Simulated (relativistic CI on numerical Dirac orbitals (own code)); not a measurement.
# One change at a time: Th14+

Base calculation: Dirac-Coulomb-Breit CI, orbitals from a KLI potential per configuration, model QED (radiative potential, 1s self-energy scaled to tabulated hydrogen-like ionisation energies), unscaled Slater integrals.

Configuration list (outside the closed core [Kr] 4d10): 4f14.5s2.5p6.5d8, 4f14.5s2.5p6.5d7.5f, 4f14.5s2.5p5.5d9, 4f14.5s2.5p6.5d7.6s, 4f14.5s2.5p6.5d7.6p, 4f14.5s2.5p6.5d7.5g, 4f14.5s.5p6.5d9, 4f14.5s2.5p5.5d8.5f, 4f14.5s2.5p6.5d6.5f.6s, 4f14.5s2.5p6.5d6.6s.6p, 4f14.5s2.5p6.5d7.6d, 4f14.5s2.5p6.5d7.7s, 4f14.5s2.5p5.5d8.5g, 4f14.5s2.5p5.5d8.6s, 4f14.5s.5p6.5d8.5f, 4f14.5s2.5p6.5d7.7p, 4f14.5s2.5p6.5d7.6f, 4f14.5s2.5p6.5d6.5g.6p, 4f14.5s2.5p6.5d7.8p, 4f13.5s2.5p6.5d9, 4f14.5s2.5p6.5d6.6s2, 4f14.5s2.5p6.5d5.5f.6s2, 4f14.5s2.5p6.5d5.6s2.6p, 4f14.5s2.5p6.5d5.5g.6s2. Double excitations out of closed p, d and f shells are left out; levels of such configurations are missing from the list, as are those of other unlisted configurations, and high levels can miss mixing partners.

The lowest level and the first level of each name with at least 55 % of one term (blank where a level has no safe partner in the second run):

```tsv
Level	Base (cm⁻¹)	Shift (cm⁻¹)
4f14.5s2.5p6.5d8 3F_4	0	0
4f14.5s2.5p6.5d8 3P_0	47720	-15
4f14.5s2.5p6.5d8 3F_3	56889	-137
4f14.5s2.5p6.5d8 3P_1	78980	-138
4f14.5s2.5p6.5d8 1G_4	82386	-134
4f14.5s2.5p6.5d8 1S_0	173633	-260
4f14.5s2.5p6.5d7.6s 5F_5	572638	-1677
4f14.5s2.5p6.5d7.6s 5F_4	630270	-1806
4f14.5s2.5p6.5d7.6s 3H_6	659771	-1806
4f14.5s2.5p6.5d7.6s 3P_0	663269	-1796
4f14.5s2.5p6.5d7.6s 3F_2	681017	-1799
4f14.5s2.5p5.5d9 3F°_4	779896	+478
4f14.5s2.5p6.5d7.5f 5G°_6	792384	-31
```

At this charge transitions that keep the count of f electrons are usually good to a few per cent. Terms inside the open d or f shell come out 10 to 20 % too wide with unscaled integrals. Levels and lines within the n = 5 or 6 shells can be off by up to 10 % or somewhat more, and those that change n by about 2 %, since core polarisation is missing. Levels that differ in their count of f electrons can be misplaced by several ten thousand cm⁻¹, since the correlation energy of f electrons is missing or only estimated; rates across such gaps can be off by orders of magnitude.

(1) One thing was changed in a second run, which moved the levels as shown. Which?
A. Breit term removed
B. configuration mixing switched off
C. non-relativistic limit
D. P86 correlation estimate
E. QED terms removed

Results:

(1) E. QED terms removed. QED shifts follow the density of s (and p1/2) electrons at the nucleus, so configurations move by their count of such electrons; where none moves, the smaller shifts of p3/2 electrons and of j = l + 1/2 against j = l − 1/2 set the pattern.

LS names give the leading component of a level, which can be under half, so a name can repeat, a term be missing and a line seem to break the LS rules.

Time and hardware: of two timed runs behind this, the shorter took 9 s of wall time and the longer 12 s, on one thread of Arm Neoverse V1. The hosts were shared with other jobs.
